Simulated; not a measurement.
The zirconium ion Zr2+, configuration [Kr] 4d2.

All-electron calculation, Dirac Kohn-Sham, exchange-only B88, spin-unpolarised, spherical densities, finite nucleus; open shells fill j = l - 1/2 first; Fermi nuclear charge, rms radius 4.2694 fm. Program: a radial shooting solver on a logarithmic mesh with Libxc functionals.

Energy parts (eV):
total: -97873.706
kinetic: 101192.587
electron-nucleus: -235735.943
Hartree: 39726.716
exchange: -3057.067

Orbitals (lengths in bohr, moments of r in powers of bohr; r(90%) holds 90 % of the orbital's charge):
[
 {"orbital": "1s1/2", "occ.": "2", "eigenvalue (eV)": "-17833.88", "r(90%)": "0.0664", "small-component weight": "2.12e-02"},
 {"orbital": "2s1/2", "occ.": "2", "eigenvalue (eV)": "-2482.007", "r(90%)": "0.251", "small-component weight": "4.31e-03"},
 {"orbital": "2p1/2", "occ.": "2", "eigenvalue (eV)": "-2273.503", "r(90%)": "0.227", "small-component weight": "4.31e-03"},
 {"orbital": "2p3/2", "occ.": "4", "eigenvalue (eV)": "-2187.586", "r(90%)": "0.233", "small-component weight": "4.18e-03"},
 {"orbital": "3s1/2", "occ.": "2", "eigenvalue (eV)": "-417.5825", "r(90%)": "0.679", "small-component weight": "1.12e-03"},
 {"orbital": "3p1/2", "occ.": "2", "eigenvalue (eV)": "-339.9674", "r(90%)": "0.690", "small-component weight": "1.07e-03"},
 {"orbital": "3p3/2", "occ.": "4", "eigenvalue (eV)": "-326.2889", "r(90%)": "0.705", "small-component weight": "1.03e-03"},
 {"orbital": "3d3/2", "occ.": "4", "eigenvalue (eV)": "-189.3465", "r(90%)": "0.725", "small-component weight": "9.16e-04"},
 {"orbital": "3d5/2", "occ.": "6", "eigenvalue (eV)": "-186.8478", "r(90%)": "0.731", "small-component weight": "9.06e-04"},
 {"orbital": "4s1/2", "occ.": "2", "eigenvalue (eV)": "-67.7635", "r(90%)": "1.77", "small-component weight": "2.36e-04"},
 {"orbital": "4p1/2", "occ.": "2", "eigenvalue (eV)": "-46.9361", "r(90%)": "2.00", "small-component weight": "1.93e-04"},
 {"orbital": "4p3/2", "occ.": "4", "eigenvalue (eV)": "-45.1487", "r(90%)": "2.05", "small-component weight": "1.86e-04"},
 {"orbital": "4d3/2", "occ.": "2", "eigenvalue (eV)": "-16.4093", "r(90%)": "3.23", "small-component weight": "8.99e-05"},
 {"orbital": "4d5/2", "occ.": "0", "eigenvalue (eV)": "-16.2585", "r(90%)": "3.25", "small-component weight": "8.85e-05"},
 {"orbital": "5s1/2", "occ.": "0", "eigenvalue (eV)": "-15.4613", "r(90%)": "4.66", "small-component weight": "4.07e-05"},
 {"orbital": "5p1/2", "occ.": "0", "eigenvalue (eV)": "-11.3407", "r(90%)": "5.59", "small-component weight": "2.97e-05"},
 {"orbital": "5p3/2", "occ.": "0", "eigenvalue (eV)": "-11.1269", "r(90%)": "5.68", "small-component weight": "2.89e-05"}
]

The highest occupied level is 4d3/2 at -16.409 eV. For comparison, the ionisation energy in NIST's Atomic Spectra Database is 23.170 eV (semi-empirical). In exact Kohn-Sham theory the highest level is minus the ionisation energy, but local and semilocal functionals leave it too shallow, through self-interaction and a potential that decays too fast; potentials with the right tail come closer. The electron density at the nucleus is 7.476e+04 e/bohr^3.

Beside tabulated values, note that spin-unpolarised runs miss the spin-polarisation part of the exchange energy of open shells.

The calculation behind this took 0.17 s (wall time) on one thread (processor not recorded).
